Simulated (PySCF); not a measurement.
Isomers C₄H₈O₂Si₂:

A. SMILES c1ccc([SiH2]O[SiH3])o1
B. SMILES C=C1O[SiH2]C=C[Si@@H]1O
C. `InChI=1S/C4H8O2Si2/c5-4-6-3-8(4)7-1-2-7/h7-8H,1-3H2/t8-/m1/s1`
D. SMILES O=C(O)C#C[SiH2]C[SiH3]

Spectrum 1. ¹³C{¹H} NMR (computed): δ 165.8 (C), 160.4 (CH), 157.6 (CH), 114.6 (CH2).

Spectrum 2. ¹³C{¹H} NMR (computed): δ 180.1 (C), 55.6 (CH2), -1.6 (CH2), -1.7 (CH2).

Spectrum 3. ¹³C{¹H} NMR (computed): δ 157.6 (C), 102.7 (C), 98.6 (C), -9.7 (CH2).

Spectrum 4. ¹³C{¹H} NMR (computed): δ 157.2 (C), 153.7 (CH), 128.7 (CH), 116.4 (CH).

[PySCF 2.14.0 with density-fitted response routines: GIAO PBE0/pcSseg-1 shieldings; GFN2-xTB geometry; no relativistic terms; one computed conformer; no solvent; equivalent nuclei averaged]

Scale: ¹³C against TMS (reference shieldings calculated alike). Acid and N–H amide carbonyl carbons lie up to 10 ppm further downfield in solution (hydrogen bonding). Shifts are as computed. Against solution values, carbons near 30 ppm lie about +3 ppm off and those near 130 ppm about +5 ppm. Of 1211 compounds with measured shifts, 218 miss one by over three times the rms of a fit or turn the order of signals round; such compounds aren't used in these exercises.

**Question.** Match each spectrum to its structure.

**Answer.** 1–B, 2–C, 3–D, 4–A.

- Spectrum 1 (B): 4 ¹³C signals; δC 165.8 is an alkene carbon bearing oxygen; δC 160.4 is an alkene CH.
- Spectrum 2 (C): 4 ¹³C signals; δC 55.6 is an sp3 CH2 bonded to O and Si; δC -1.6 is a three-membered-ring carbon.
- Spectrum 3 (D): 4 ¹³C signals; δC 157.6 is a carboxylic acid carbon; δC 102.7 is an alkyne carbon.
- Spectrum 4 (A): 4 ¹³C signals; δC 128.7 is an aromatic CH; δC 157.2 is a substituted aromatic carbon next to the ring oxygen.

Run times: 4 timed runs behind this (PBE0/pcSseg-1 NMR shielding; inputs of 16 atoms) needed 21 to 80 s of wall time each, on one thread of various Arm Neoverse and Intel Xeon processors. The hosts were shared with other jobs, which can slow a run.
